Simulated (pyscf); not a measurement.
Single points on ωB97X-D3(BJ)/def2-SVP structures (PySCF, gas phase). Singlets are restricted, triplets unrestricted.

Singlet (Å):
```xyz
17

C     -1.4526     1.8614     1.8063
C     -0.8755     1.1196     0.7169
C     -1.7095    -0.1027     1.3392
C     -1.3335     1.3903    -0.7113
O      0.5103     0.8697     0.7424
Al     1.4522    -0.2883    -0.0708
O      3.1230    -0.0958    -0.2737
O      0.6538    -1.6791    -0.6318
H     -0.6907     1.8059     2.6166
H     -1.1023    -0.9799     1.0711
H     -2.7110    -0.1762     0.9034
H     -1.8000    -0.0867     2.4407
H     -0.7680     2.2450    -1.1138
H     -2.4039     1.6341    -0.7416
H     -1.1444     0.5082    -1.3469
H      3.6338     0.6616     0.0186
H      1.0625    -2.4166    -1.0886
```

Triplet (Å):
```xyz
17

C     -2.0132     0.7331     0.4578
C     -0.9182    -0.1563    -0.0212
C      0.3163    -0.0222     0.8803
C     -0.5614     0.1819    -1.4804
O     -1.3927    -1.4976     0.0315
Al    -0.6201    -2.9623    -0.3394
O     -1.4117    -4.4433    -0.0932
O      0.9599    -2.9351    -0.9692
H     -3.0188     0.9285     0.0685
H      1.1146    -0.6856     0.5089
H      0.0565    -0.3102     1.9103
H      0.6939     1.0117     0.8907
H      0.2400    -0.4920    -1.8263
H     -1.4447     0.0444    -2.1234
H     -0.2146     1.2222    -1.5756
H     -2.2978    -4.5287     0.2645
H      1.4658    -3.7146    -1.2070
```

For these two minima of :HC–C(CH₃)(CH₃)–O–Al(OH)–OH, which spin state lies lower at ωB97X-D3(BJ)/def2-TZVP, and by how much (electronic energies)?

The singlet, by 2.2 kcal/mol. r²SCAN, PBE0-D3(BJ), M06-2X put the other state lower. Zero-point energy shifts E(triplet) − E(singlet) by -0.3 kcal/mol. The 7 functionals that were run give -5.7 (r²SCAN) to +3.7 kcal/mol (ωB97M-D3(BJ)/def2-TZVP). Other isomers of :HC–C(CH₃)(CH₃)–O–Al(OH)–OH [singlet] were not searched in full and may lie lower. 

E(triplet) − E(singlet) by level (kcal/mol):

| level | gap |
|---|---|
| ωB97X-D3(BJ)/def2-TZVP | +2.2 |
| PBE/def2-TZVP | +1.1 |
| r²SCAN/def2-TZVP | -5.7 |
| B3LYP-D3(BJ)/def2-TZVP | +0.3 |
| PBE0-D3(BJ)/def2-TZVP | -2.7 |
| M06-2X/def2-TZVP | -1.9 |
| ωB97M-D3(BJ)/def2-TZVP | +3.7 |
| HF/def2-TZVP | -24.5 |

The triplet is the lowest one reached from the SCF start used.
